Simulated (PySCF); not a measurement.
A species of formula C5H15OPSi has this rotational fingerprint, computed with PBE0/pcSseg-1 in PySCF (dipole) on a GFN2-xTB geometry, gas phase:

* Rotational constants: A = 2282, B = 815.7, C = 767.2 MHz
* Dipole components: |μa| = 0.45 D, |μb| = 3.55 D, |μc| = 0.29 D
* Inertial defect: -182.28 u·Å²
* κ: -0.94

Question: Which candidate fits, each taken in the one conformer that was computed?
A. `[CH3:1][O:2][CH2:3][Si@@H:4]([PH2:5])[CH:6]([CH3:7])[CH3:8]` with C1–O2–C3–Si4 180°, O2–C3–Si4–P5 -57°, C3–Si4–P5–H 45° and -48°, C3–Si4–C6–C7 174°
B. `[CH3:1][P@@H:2](=[O:3])[CH2:4][Si:5]([CH3:6])([CH3:7])[CH3:8]` with C1–P2–C4–Si5 180°
C. `[CH3:1][O:2][Si@H:3]([PH2:4])[C:5]([CH3:6])([CH3:7])[CH3:8]` with C1–O2–Si3–P4 -41°, O2–Si3–P4–H 176° and 84°
D. `[CH3:1][CH2:2][O:3][CH2:4][Si@H:5]([PH2:6])[CH2:7][CH3:8]` with C1–C2–O3–C4 70°, C2–O3–C4–Si5 173°, O3–C4–Si5–P6 -6°, C4–Si5–P6–H -73° and -165°, C4–Si5–C7–C8 -68°
E. `[CH3:1][CH2:2][CH2:3][CH2:4][Si@H:5]([PH2:6])[O:7][CH3:8]` with C1–C2–C3–C4 180°, C2–C3–C4–Si5 -177°, C3–C4–Si5–P6 48°, C4–Si5–P6–H 152° and 59°, C4–Si5–O7–C8 -58°
F. `[CH3:1][CH:2]([CH3:3])[P:4]([CH2:5][OH:6])[CH2:7][SiH3:8]` with C1–C2–P4–C5 168°, C2–P4–C5–O6 -167°, P4–C5–O6–H -62°, C2–P4–C7–Si8 153°

Answer: B. It is C[P@@H](=O)C[Si](C)(C)C, a near-prolate asymmetric top, point group C1. The candidates at the same level (rigid rotor, commonest isotopes):

```csv
SMILES,A (MHz),B (MHz),C (MHz),μa (D),μb (D),μc (D),Δ (u·Å²),point group,rotor
COC[Si@@H](P)C(C)C,1432,999.3,673.1,1.78,1.49,0.65,-107.82,C1,asymmetric top
C[P@@H](=O)C[Si](C)(C)C,2282,815.7,767.2,0.45,3.55,0.29,-182.28,C1,near-prolate asymmetric top
CCCC[Si@H](P)OC,1605,733.7,585.9,0.54,1.54,1.34,-141.12,C1,asymmetric top
CCOC[Si@H](P)CC,1778,775.7,582.4,0.21,2.29,0.97,-68.04,C1,asymmetric top
CC(C)P(CO)C[SiH3],2288,856.2,669.9,2.02,0.54,0.30,-56.68,C1,asymmetric top
CO[Si@H](P)C(C)(C)C,1689,1092,812.1,0.38,0.24,0.76,-139.61,C1,asymmetric top
```

`CCOC[Si@H](P)CC` has C 24 % too low; `CC(C)P(CO)C[SiH3]` has C 13 % too low; `CCCC[Si@H](P)OC` has A 30 % too low; `CO[Si@H](P)C(C)(C)C` has B 34 % too high; `COC[Si@@H](P)C(C)C` has A 37 % too low. No structure here is proved a minimum.

Time and hardware: 6 timed runs behind this (PBE0/pcSseg-1 NMR shielding; inputs of 23 atoms) needed 50 s to 2.1 min of wall time each (median 57 s), on one thread of Arm Neoverse V1 (where recorded). Some hosts were shared, so the times are rough.
